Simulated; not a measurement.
Values are calculated unless marked as measured or tabulated.
Ra XXVI, 63 electrons, occupied as [Kr] 4d10 4f14 5s2 5p1 (the NIST ground configuration).

Code: a radial shooting solver on a logarithmic mesh with Libxc functionals. Model: non-relativistic Kohn-Sham, LB94 model potential, spin-polarised, spherical densities, point nucleus; open shells are filled with parallel spins first (spin-orbit coupling, left out, can overturn this in heavy ions); relativity is left out, which matters for an element this heavy.

Energy parts (hartree):
| part | energy |
|---|---|
| kinetic | 22875.8682 |
| electron-nucleus | -52786.7973 |
| Hartree | 7445.8493 |
(The LB94 potential has no energy functional, so no total or exchange-correlation energy is given.)

Orbitals (lengths in bohr, moments of r in powers of bohr; r(max) is where P^2 peaks):
orbital  occ.  eigenvalue (hartree)   r(max)      <r^2>       <r^4>  <1/r>
1s up       1             -3397.152  0.01141  0.0003941   3.908e-07  87.48
1s down     1             -3397.151  0.01141  0.0003941   3.908e-07  87.48
2s up       1             -603.1772  0.06178   0.006067  0.00006150  20.71
2s down     1             -603.1720  0.06178   0.006067  0.00006150  20.71
2p up       3             -583.7480  0.04782   0.004457  0.00003817  20.77
2p down     3             -583.7387  0.04782   0.004457  0.00003817  20.77
3s up       1             -166.6697   0.1674    0.03673    0.001997  8.125
3s down     1             -166.6634   0.1674    0.03674    0.001997  8.125
3p up       3             -157.1874   0.1570    0.03357    0.001738  8.094
3p down     3             -157.1802   0.1570    0.03357    0.001738  8.094
3d up       5             -139.4439   0.1224    0.02549    0.001119  8.044
3d down     5             -139.4381   0.1224    0.02549    0.001119  8.044
4s up       1             -57.31813   0.3669     0.1668     0.03926  3.653
4s down     1             -57.31626   0.3669     0.1669     0.03933  3.651
4p up       3             -52.99669   0.3638     0.1677     0.04050  3.581
4p down     3             -52.99565   0.3639     0.1679     0.04058  3.579
4d down     5             -44.96354   0.3517     0.1673     0.04243  3.436
4d up       5             -44.96267   0.3516     0.1671     0.04234  3.437
4f down     7             -33.91462   0.2993     0.1582     0.04311  3.207
4f up       7             -33.91313   0.2992     0.1580     0.04300  3.209
5s down     1             -27.52555   0.7266     0.6018      0.4884  1.870
5s up       1             -27.52176   0.7276     0.6041      0.4921  1.864
5p up       1             -25.70667   0.7437     0.6359      0.5493  1.806
5p down     0             -25.70591   0.7425     0.6332      0.5449  1.812
5d up       0             -22.44663   0.7773     0.7049      0.6866  1.692
5d down     0             -22.43759   0.7755     0.7014      0.6805  1.699
6s up       0             -16.49939    1.252      1.617       3.441  1.147
6s down     0             -16.46620    1.252      1.619       3.450  1.145

The highest occupied level is 5p up at -699.51 eV. The spin density at the nucleus is -1.521 e/bohr^3 (1s -0.614, 2s 0.606, 3s 0.429, 4s 1.486, 5s -3.429). The density falls to 0.001 e/bohr^3 at r = 1.56 bohr. Spin moment in Bohr magnetons: 1.

Cost: the calculation behind this took 0.35 s of wall time on one thread (processor not recorded).
